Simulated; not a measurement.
Np2+, configuration [Rn] 5f4.75 7p0.25 (fractional occupations, a model configuration). All-electron calculation, Dirac Kohn-Sham, AM05, spin-unpolarised, spherical densities, finite nucleus; open shells fill j = l - 1/2 first; Fermi nuclear charge, rms radius 5.7436 fm. Program: a radial shooting solver on a logarithmic mesh with Libxc functionals.

Spin-orbit splittings of the eigenvalues, e(l+1/2) - e(l-1/2), with zeta = 2 splitting/(2l+1) and mean radii in bohr:

\begin{tabular}{lrrrrr}
shell & occ. & splitting (eV) & zeta (eV) & <r> j=l-1/2 & <r> j=l+1/2 \\ \hline
2p & 6 & 4034 & 2689 & 0.04496 & 0.05532 \\
3p & 6 & 931.9 & 621.3 & 0.1360 & 0.1546 \\
3d & 10 & 188.2 & 75.28 & 0.1332 & 0.1387 \\
4p & 6 & 244.5 & 163.0 & 0.3127 & 0.3496 \\
4d & 10 & 44.86 & 17.94 & 0.3458 & 0.3568 \\
4f & 14 & 11.80 & 3.372 & 0.3449 & 0.3503 \\
5p & 6 & 58.84 & 39.23 & 0.6791 & 0.7590 \\
5d & 10 & 8.718 & 3.487 & 0.8488 & 0.8774 \\
5f & 4.75 & 0.9165 & 0.2619 & 1.418 & 1.464 \\
6p & 6 & 9.387 & 6.258 & 1.621 & 1.859 \\
7p & 0.25 & 1.282 & 0.8546 & 4.201 & 4.703 \\
\end{tabular}

Timing: the calculation behind this needed 0.28 s of wall time on one thread (processor not recorded).
